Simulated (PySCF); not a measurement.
**Telling isomers of C5H8P2Si apart by NMR**

PySCF 2.14 calculation with GFN2-xTB geometry and NMR shieldings at PBE0/pcSseg-1/GIAO; rapidly exchanging positions averaged, one computed conformer, gas phase, relativity neglected.

References, each an isolated molecule treated in the same way: TMS for $^{1}$H, $^{13}$C. Splittings of carbon signals by F and P are missing where no couplings were computed. Where no couplings were computed, multiplicities follow the n + 1 count of equivalent neighbours, and m marks all less simple cases (inequivalent or close neighbours, rings, F or P nearby). Shifts are as computed. Against solution values, carbons near 30 ppm lie about +3 ppm off and those near 130 ppm about +5 ppm. Of 1211 compounds with measured shifts, 218 miss one by over three times the rms of a fit or turn the order of signals round; such compounds aren't used in these exercises.

(1) Tabulate the signals of `Cc1pccpc1[SiH3]`, `Cc1ccpc([SiH3])p1`, `Cc1cpcpc1[SiH3]`, `Cc1cpc([SiH3])pc1`, `Cc1cpc([SiH3])cp1` and their relative energies.

(2) What is the quickest way to tell Cc1ccpc([SiH3])p1 from Cc1cpcpc1[SiH3]?

(3) What is the quickest way to tell Cc1cpcpc1[SiH3] from Cc1cpc([SiH3])pc1?

(4) What is the quickest way to tell Cc1cpcpc1[SiH3] from Cc1cpc([SiH3])cp1?

## Answers

(1) 
| SMILES | carbon types | δC | δH | E rel. (kcal/mol) |
| --- | --- | --- | --- | --- |
| Cc1pccpc1[SiH3] | 2×C 2×CH 1×CH3 | 188.9, 172.4, 170.4, 163.5, 31.7 | 9.77 (m, 1H), 9.54 (m, 1H), 4.86 (m, 3H), 3.19 (m, 3H) | 5.8 |
| Cc1ccpc([SiH3])p1 | 2×C 2×CH 1×CH3 | 206.1, 177.6, 162.3, 137.7, 29.3 | 9.47 (m, 1H), 8.32 (m, 1H), 4.99 (m, 3H), 3.05 (m, 3H) | 0.8 |
| Cc1cpcpc1[SiH3] | 2×C 2×CH 1×CH3 | 192.0, 167.2, 160.8, 152.4, 32.8 | 10.78 (m, 1H), 9.19 (m, 1H), 4.83 (m, 3H), 2.89 (s, 3H) | 2.8 |
| Cc1cpc([SiH3])pc1 | 2×C 2×CH 1×CH3 | 198.5, 162.0, 145.0, 31.2 | 9.21 (m, 2H), 5.00 (m, 3H), 2.75 (s, 3H) | 0.0 |
| Cc1cpc([SiH3])cp1 | 2×C 2×CH 1×CH3 | 181.3, 175.8, 169.4, 166.1, 30.2 | 10.05 (m, 1H), 9.71 (m, 1H), 4.86 (m, 3H), 3.03 (m, 3H) | 4.7 |

Energies are electronic energies at PBE0/pcSseg-1 on these geometries, without zero-point or thermal terms, each for the one conformer computed, which needn't be the lowest.

(2) Both give the same number of carbon signals, with the same numbers of each carbon type, so the positions decide. The first has a substituted aromatic carbon (C) at 206.1 ppm, the second an aromatic CH at 192.0 ppm. In the proton spectra the most deshielded non-exchanging signals are 9.47 (m, 1H) and 10.78 (m, 1H).

(3) Count the carbon signals: 5 against 4. The first has an aromatic CH at 192.0 ppm, the second a substituted aromatic carbon (C) at 198.5 ppm. In the proton spectra the most deshielded non-exchanging signals are 10.78 (m, 1H) and 9.21 (m, 2H).

(4) Both give the same number of carbon signals, with the same numbers of each carbon type, so the positions decide. The first has a substituted aromatic carbon (C) at 152.4 ppm, the second an aromatic CH at 175.8 ppm. Their most deshielded carbons lie at 192.0 and 181.3 ppm. In the proton spectra the most deshielded non-exchanging signals are 10.78 (m, 1H) and 10.05 (m, 1H).

Timing: 5 timed runs behind this (PBE0/pcSseg-1 NMR shielding; inputs of 16 atoms) needed 22 to 97 s of wall time each (median 32 s), on one thread of Arm Neoverse V1 (where recorded). Some hosts were shared with other jobs, which can slow a run.
